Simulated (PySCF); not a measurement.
PySCF input (M06-2X/def2-TZVPD):

```python
from pyscf import gto, scf, dft

mol = gto.M(
    atom='''
    F    -1.80859123    0.87204318   -0.12027153
    C    -1.19277641   -0.32990127    0.05142083
    Br    0.75235255   -0.11834119    0.01472242
    H    -1.44634856   -0.73385834    1.02686496
    H    -1.45201134   -0.99318101   -0.76823070
    ''',
    basis='def2-tzvpd',
    charge=1,
    spin=1,
    verbose=4,
)

mf = dft.UKS(mol, xc='m062x').density_fit(auxbasis='def2-universal-jkfit')
mf.grids.level = 4
mf.conv_tol = 1e-9
mf.max_cycle = 100
mf.max_memory = 1500
mf.kernel()
if not mf.converged:
    mf = mf.newton()
    mf.kernel(mf.make_rdm1())
for _ in range(2):
    mo, _, stable, _ = mf.stability(return_status=True)
    if stable:
        break
    mf.kernel(mf.make_rdm1(mo, mf.mo_occ))
mf.analyze()
```

End of the output:

```
Extra cycle  E= -2712.93705892407  delta_E= 1.82e-12  |g|= 3.9e-06  |ddm|= 6.98e-06
converged SCF energy = -2712.93705892407  <S^2> = 0.75463568  2S+1 = 2.0046303
uhf_internal: lowest eigs of H = [0.01754567 0.14941685 0.26976134]
<class 'pyscf.df.df_jk.DFUKS'> wavefunction is stable in the internal stability analysis
**** SCF Summaries ****
Total Energy =                       -2712.937058924074790
Nuclear Repulsion Energy =             164.129875731734245
One-electron Energy =                -4085.148533548212527
Two-electron Energy =                 1208.081598892403917
Two-electron Coulomb Energy =         1315.724443861693317
DFT Exchange-Correlation Energy =     -107.642844969289499
HOMO-LUMO gap [eV] =                     5.726347449668262
**** MO energy ****
                             alpha | beta                alpha | beta
MO #1   energy= -485.73872569266   | -485.73471810972   occ= 1 | 1
MO #2   energy= -63.7204685205187  | -63.7183810031283  occ= 1 | 1
MO #3   energy= -57.5433758605025  | -57.5369139384438  occ= 1 | 1
MO #4   energy= -57.5380631096648  | -57.5351317134513  occ= 1 | 1
MO #5   energy= -57.5357700435141  | -57.5347491104378  occ= 1 | 1
MO #6   energy= -25.4896991684751  | -25.4897147315326  occ= 1 | 1
MO #7   energy= -10.9356353936707  | -10.9356059794499  occ= 1 | 1
MO #8   energy= -9.3858834367493   | -9.38107805083909  occ= 1 | 1
MO #9   energy= -7.21593224238437  | -7.20089032075774  occ= 1 | 1
MO #10  energy= -7.20240551593525  | -7.19995844081206  occ= 1 | 1
MO #11  energy= -7.19421754698541  | -7.19281087449543  occ= 1 | 1
MO #12  energy= -3.24626055538498  | -3.24014163181768  occ= 1 | 1
MO #13  energy= -3.24463407076147  | -3.23912207535417  occ= 1 | 1
MO #14  energy= -3.23703406819974  | -3.23120609877294  occ= 1 | 1
MO #15  energy= -3.22877415281127  | -3.22831587325729  occ= 1 | 1
MO #16  energy= -3.22787715104699  | -3.22688874484379  occ= 1 | 1
MO #17  energy= -1.60002536884419  | -1.59995324385545  occ= 1 | 1
MO #18  energy= -1.23119032805949  | -1.18107746493978  occ= 1 | 1
MO #19  energy= -1.03979428079887  | -1.02198591325944  occ= 1 | 1
MO #20  energy= -0.858523091963293 | -0.848597991060375 occ= 1 | 1
MO #21  energy= -0.841613594716016 | -0.840287743457242 occ= 1 | 1
MO #22  energy= -0.821372472140119 | -0.814826570640373 occ= 1 | 1
MO #23  energy= -0.731298249106281 | -0.695101358918597 occ= 1 | 1
MO #24  energy= -0.695623776340264 | -0.687106148148133 occ= 1 | 1
MO #25  energy= -0.677614008322134 | -0.655877386522768 occ= 1 | 1
MO #26  energy= -0.672933415066574 | -0.445437997457489 occ= 1 | 0
MO #27  energy= -0.246250469398746 | -0.236570991544298 occ= 0 | 0
MO #28  energy= -0.155191030778533 | -0.165498120711075 occ= 0 | 0
MO #29  energy= -0.134763303960189 | -0.133794793400446 occ= 0 | 0
MO #30  energy= -0.120887846756861 | -0.121096366432827 occ= 0 | 0
MO #31  energy= -0.111114003424272 | -0.11272565945237  occ= 0 | 0
MO #32  energy= -0.093844327834262 | -0.094262272999883 occ= 0 | 0
MO #33  energy= -0.0813349915479933 | -0.0861915124030878 occ= 0 | 0
MO #34  energy= -0.0794644897976163 | -0.080732637368136 occ= 0 | 0
MO #35  energy= -0.0646144688140462 | -0.0636399959938249 occ= 0 | 0
MO #36  energy= -0.0615843818464497 | -0.0625112618028024 occ= 0 | 0
MO #37  energy= -0.0455591338823937 | -0.0421752481718098 occ= 0 | 0
MO #38  energy= -0.0191724329854531 | -0.0221545735072219 occ= 0 | 0
MO #39  energy= 0.00816360183945275 | 0.00194023706771917 occ= 0 | 0
MO #40  energy= 0.0086713325512294 | 0.0081639337640767 occ= 0 | 0
MO #41  energy= 0.0105313121720945 | 0.010135759759107  occ= 0 | 0
MO #42  energy= 0.0373370539472504 | 0.0364988525847046 occ= 0 | 0
MO #43  energy= 0.0472552602714504 | 0.0478374210738421 occ= 0 | 0
MO #44  energy= 0.055335436348611  | 0.0547995335342989 occ= 0 | 0
MO #45  energy= 0.0762962190218814 | 0.0709330473191887 occ= 0 | 0
MO #46  energy= 0.0895946836749159 | 0.0883471790212469 occ= 0 | 0
MO #47  energy= 0.0909981890779105 | 0.0889189415329397 occ= 0 | 0
MO #48  energy= 0.101772399170737  | 0.100626955740041  occ= 0 | 0
MO #49  energy= 0.117060200277618  | 0.118421565206401  occ= 0 | 0
MO #50  energy= 0.148430871269471  | 0.148244960225928  occ= 0 | 0
MO #51  energy= 0.155187553039481  | 0.154850105122962  occ= 0 | 0
MO #52  energy= 0.159586894862245  | 0.155699506017114  occ= 0 | 0
MO #53  energy= 0.164123512534174  | 0.164005235166934  occ= 0 | 0
MO #54  energy= 0.166830612156176  | 0.176808959316498  occ= 0 | 0
MO #55  energy= 0.204753731069902  | 0.2008240195301    occ= 0 | 0
MO #56  energy= 0.209673017101731  | 0.20798779039092   occ= 0 | 0
MO #57  energy= 0.22571990232507   | 0.210224717677516  occ= 0 | 0
MO #58  energy= 0.24287814195918   | 0.245252237759551  occ= 0 | 0
MO #59  energy= 0.246307409794818  | 0.246402378788165  occ= 0 | 0
MO #60  energy= 0.250534281993401  | 0.257085473891931  occ= 0 | 0
MO #61  energy= 0.269153013449201  | 0.275508051248453  occ= 0 | 0
MO #62  energy= 0.29410371791638   | 0.299720237197019  occ= 0 | 0
MO #63  energy= 0.328843322908749  | 0.330075852113386  occ= 0 | 0
MO #64  energy= 0.342330373801441  | 0.341898941001933  occ= 0 | 0
MO #65  energy= 0.371687529484184  | 0.372036981734809  occ= 0 | 0
MO #66  energy= 0.413785370905415  | 0.413332490609298  occ= 0 | 0
MO #67  energy= 0.444786879858091  | 0.444307540719647  occ= 0 | 0
MO #68  energy= 0.463523536499048  | 0.463178569194874  occ= 0 | 0
MO #69  energy= 0.49837640455311   | 0.49794989533807   occ= 0 | 0
MO #70  energy= 0.545181991416628  | 0.541545061829806  occ= 0 | 0
MO #71  energy= 0.547240185745921  | 0.547599661869132  occ= 0 | 0
MO #72  energy= 0.554981502651097  | 0.551739166328212  occ= 0 | 0
MO #73  energy= 0.561098701919595  | 0.560374778658193  occ= 0 | 0
MO #74  energy= 0.606083587898967  | 0.604753511250967  occ= 0 | 0
MO #75  energy= 0.713593527516218  | 0.713172415605602  occ= 0 | 0
MO #76  energy= 0.71894335724755   | 0.719114446071038  occ= 0 | 0
MO #77  energy= 0.812744730789971  | 0.81856236805706   occ= 0 | 0
MO #78  energy= 0.835565943584651  | 0.835228003485153  occ= 0 | 0
MO #79  energy= 0.840018014104023  | 0.840139898827669  occ= 0 | 0
MO #80  energy= 0.93131752399296   | 0.934119461710157  occ= 0 | 0
MO #81  energy= 0.943060489472313  | 0.942457926061752  occ= 0 | 0
MO #82  energy= 0.970753217476846  | 0.979973976719098  occ= 0 | 0
MO #83  energy= 1.00942089774123   | 1.01229702847194   occ= 0 | 0
MO #84  energy= 1.10087058011114   | 1.10093244844014   occ= 0 | 0
MO #85  energy= 1.16888809145103   | 1.18451062880185   occ= 0 | 0
MO #86  energy= 1.19537130210966   | 1.20767935410185   occ= 0 | 0
MO #87  energy= 1.22624711772686   | 1.2391344482413    occ= 0 | 0
MO #88  energy= 1.22783667179579   | 1.24070554859294   occ= 0 | 0
MO #89  energy= 1.23230846238841   | 1.25223060534679   occ= 0 | 0
MO #90  energy= 1.23964035442379   | 1.27342728552874   occ= 0 | 0
MO #91  energy= 1.24223605283715   | 1.27792229182163   occ= 0 | 0
MO #92  energy= 1.29878056439424   | 1.31282432825602   occ= 0 | 0
MO #93  energy= 1.38540398423251   | 1.40045784373778   occ= 0 | 0
MO #94  energy= 1.40689191774752   | 1.426019239289     occ= 0 | 0
MO #95  energy= 1.42174717266054   | 1.45621980493182   occ= 0 | 0
MO #96  energy= 1.44891426640652   | 1.46105159479757   occ= 0 | 0
MO #97  energy= 1.47462140869145   | 1.48614688847733   occ= 0 | 0
MO #98  energy= 1.50729579287351   | 1.51597669337563   occ= 0 | 0
MO #99  energy= 1.53866620825438   | 1.54431996681408   occ= 0 | 0
MO #100 energy= 1.55199253419613   | 1.55507047942382   occ= 0 | 0
MO #101 energy= 1.64316802209991   | 1.64506934364213   occ= 0 | 0
MO #102 energy= 1.67831727332676   | 1.67804833418194   occ= 0 | 0
MO #103 energy= 1.70606410452325   | 1.7087787493908    occ= 0 | 0
MO #104 energy= 1.86085646284652   | 1.86644861807149   occ= 0 | 0
[...]
```

This state (charge 1, doublet) is run at the relaxed geometry of the species with charge 0 and multiplicity 1.
